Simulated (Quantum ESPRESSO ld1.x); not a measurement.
Species: Pa84+. Configuration: [He] 2s2 2p3 (the NIST ground configuration). Calculated with ld1.x of Quantum ESPRESSO 7.5: scalar-relativistic Kohn-Sham, LDA (Slater exchange, VWN5 correlation), spin-polarised, spherical densities, point nucleus; open shells are filled with parallel spins first.

Normalised radial functions P(r) = r R(r), r in bohr:

r	1s up	2s down	2p down
0.001536	3.8977	1.5161	0.0782
0.00169	4.1294	1.6005	0.0912
0.001846	4.3485	1.6791	0.1049
0.002032	4.5940	1.7658	0.1222
0.002236	4.8451	1.8526	0.1424
0.002442	5.0790	1.9314	0.1636
0.002688	5.3366	2.0157	0.1904
0.002959	5.5947	2.0967	0.2214
0.003231	5.8296	2.1668	0.2541
0.003557	6.0814	2.2371	0.2951
0.003915	6.3253	2.2989	0.3423
0.004275	6.5387	2.3459	0.3919
0.004706	6.7566	2.3844	0.4537
0.00518	6.9545	2.4066	0.5244
0.005657	7.1140	2.4098	0.5981
0.006227	7.2593	2.3913	0.6891
0.006854	7.3693	2.3464	0.7923
0.007485	7.4344	2.2787	0.8987
0.008239	7.4613	2.1723	1.0284
0.009069	7.4372	2.0282	1.1735
0.009904	7.3664	1.8600	1.3206
0.0109	7.2325	1.6342	1.4969
0.0119	7.0558	1.3865	1.6732
0.0131	6.8031	1.0707	1.8811
0.01442	6.4885	0.7073	2.1044
0.01575	6.1482	0.3338	2.3209
0.01734	5.7250	-0.1143	2.5675
0.01908	5.2550	-0.5988	2.8210
0.02084	4.7913	-1.0675	3.0553
0.02294	4.2607	-1.5949	3.3069
0.02525	3.7177	-2.1249	3.5468
0.02757	3.2215	-2.5989	3.7490
0.03035	2.6957	-3.0851	3.9409
0.03341	2.1998	-3.5194	4.0928
0.03648	1.7822	-3.8545	4.1879
0.04016	1.3761	-4.1333	4.2345
0.04421	1.0279	-4.3057	4.2133
0.04827	0.7619	-4.3602	4.1295
0.05314	0.5290	-4.3016	3.9655
0.05849	0.3515	-4.1220	3.7278
0.06387	0.2317	-3.8598	3.4509
0.07031	0.1398	-3.4844	3.0950
0.07678	0.0836	-3.0795	2.7327
0.08451	0.0449	-2.5993	2.3161
0.09303	0.0225	-2.1099	1.8974
0.1016	0.0112	-1.6794	1.5296
0.1118	0.0048	-1.2530	1.1625
0.1231	0.0019	-0.8896	0.8447
0.1344	0.0007	-0.6196	0.6036
0.148	0.0002	-0.3946	0.3971
0.1629	0.0001	-0.2356	0.2462
0.1778	0.0000	-0.1380	0.1499
0.1958	0.0000	-0.0715	0.0815

1s up: eigenvalue -123184 eV, 0 radial nodes, <r> = 0.0138 bohr, 90 % of the charge inside 0.0256 bohr. 2s down: eigenvalue -30105 eV, 1 radial node at r = 0.0169 bohr, <r> = 0.0569 bohr, 90 % of the charge inside 0.0885 bohr. 2p down (empty): eigenvalue -26696 eV, 0 radial nodes, <r> = 0.0524 bohr, 90 % of the charge inside 0.0853 bohr.

Timing: the calculation behind this needed 0.58 s on one thread (processor not recorded).
